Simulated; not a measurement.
All-electron atom: the niobium ion Nb4+ in [Ar] 3d10 4s2 4p5.5 4d1 5p0.5 (fractional occupations, a model configuration). Calculated with a radial shooting solver on a logarithmic mesh with Libxc functionals: scalar-relativistic Kohn-Sham, r2SCAN, spin-unpolarised, spherical densities, finite nucleus; meta-GGA in the generalised Kohn-Sham scheme; Fermi nuclear charge, rms radius 4.324 fm.

Unscreened Slater integrals over Kohn-Sham orbitals (hartree). Empty in this configuration: 5s.

integral,value
"F0(5p,5p)",0.30138
"F2(5p,5p)",0.16566
"F0(5p,4d)",0.36303
"F2(5p,4d)",0.12590
"G1(5p,4d)",0.050123
"G3(5p,4d)",0.044969
"F0(5p,4p)",0.37579
"F2(5p,4p)",0.10326
"G0(5p,4p)",0.021945
"G2(5p,4p)",0.029112
"F0(5p,4s)",0.38011
"G1(5p,4s)",0.031767
"F0(5p,5s)",0.31889
"G1(5p,5s)",0.21227
"F0(4d,4d)",0.57582
"F2(4d,4d)",0.29559
"F4(4d,4d)",0.19573
"F0(4d,4p)",0.63716
"F2(4d,4p)",0.32009
"G1(4d,4p)",0.40021
"G3(4d,4p)",0.24661
"F0(4d,4s)",0.65743
"G2(4d,4s)",0.29183
"F0(4d,5s)",0.40271
"G2(4d,5s)",0.075385
"F0(4p,4p)",0.72577
"F2(4p,4p)",0.38517
"F0(4p,4s)",0.75736
"G1(4p,4s)",0.51676
"F0(4p,5s)",0.41950
"G1(4p,5s)",0.036351
"F0(4s,4s)",0.79434
"F0(4s,5s)",0.42495
"G0(4s,5s)",0.024333
"F0(5s,5s)",0.34174

Derived for the open shells (J is the average intra-shell exchange parameter used in DFT+U). 4p: J = F2/5 = 0.07703 hartree. 4d: Racah B = F2/49 - 5 F4/441 = 0.003813 hartree, C = 35 F4/441 = 0.01553 hartree, C/B = 4.07, F4/F2 = 0.662, J = (F2 + F4)/14 = 0.03509 hartree. 5p: J = F2/5 = 0.03313 hartree.

Cost: the run behind this took 0.14 s of wall time on one thread (processor not recorded).
